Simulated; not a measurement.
The same path of Cl2H2Sn + H2O (8 atoms, charge 0, multiplicity 1) was run 3 times with different band settings. Lost on the way: Sn1–H2, O6–H8. Made: Sn1–O6, H2–H8.

Method: RKS PBE0-D4/def2-SVP.

Relaxed end points:

```xyz
8
Properties=species:S:1:pos:R:3
Sn -0.102 0.205 0.135
H 0.009 0.709 1.752
Cl 1.991 -0.157 -0.928
H -0.793 1.359 -0.929
Cl -1.564 -1.633 -0.222
O 1.000 -1.843 1.410
H 1.776 -1.957 0.843
H 0.381 -2.531 1.126
```

```xyz
8
Properties=species:S:1:pos:R:3
Sn -0.132 -0.473 -0.789
H 1.248 -0.247 3.707
Cl 1.901 -0.027 -1.848
H -1.023 0.933 -0.466
Cl -1.285 -1.950 -2.184
O 0.237 -1.387 0.911
H 0.773 -2.184 0.810
H 0.977 -0.515 3.046
```

Common settings: movable images 5; climbing image yes; optimiser quadratic models (default); start path through a guess of the saddle point; iteration limit 60; end points relaxed.

| run | spring | force threshold |
| --- | --- | --- |
| 1 | 5.0 eV/Å² | 0.05 eV/Å |
| 2 | 5.0 eV/Å² | 0.5 eV/Å |
| 3 | 0.5 eV/Å² | 0.05 eV/Å |

Question: What does each run give, and how far can it be trusted?

Answer: Run 1: converged after 37 iterations, highest image 1.696 eV above the first end. Neighbouring images differ by up to 1.3 eV, so the band resolves the path poorly. A vibrational analysis at the climbing image gives one clearly imaginary mode, 1351i cm⁻¹: a first-order saddle point.
Run 2: converged after 15 iterations, highest image 1.755 eV above the first end. The threshold of 0.5 eV/Å is loose, so the images may lie well off the minimum-energy path. Neighbouring images differ by up to 1.5 eV, so the band resolves the path poorly. The order of the stationary point at the top wasn't checked.
Run 3: converged after 43 iterations, highest image 1.672 eV above the first end. Neighbouring images differ by up to 1.2 eV, so the band resolves the path poorly. The order of the stationary point at the top wasn't checked.
The orbitals stay closed-shell, which can raise the energy where a bond breaks towards radicals; this wasn't checked here.

Wall times: PBE0-D4/def2-SVP relaxation (2 runs, 8 atoms), 64 to 82 s each; PBE0-D4/def2-SVP vibrational analysis, 73 s; PBE0-D4/def2-SVP path search (3 runs, 8 atoms), 2.9 to 7.7 min each. They ran on 2 threads of Arm Neoverse V2. Launch command: `dft run input.yaml --threads 2 --pin off --max-ram 3072MiB --backend cpu --events-out ev --progress --plain --runs-dir out`. This isn't a like-for-like benchmark. The hosts were shared, and the program was a development build.
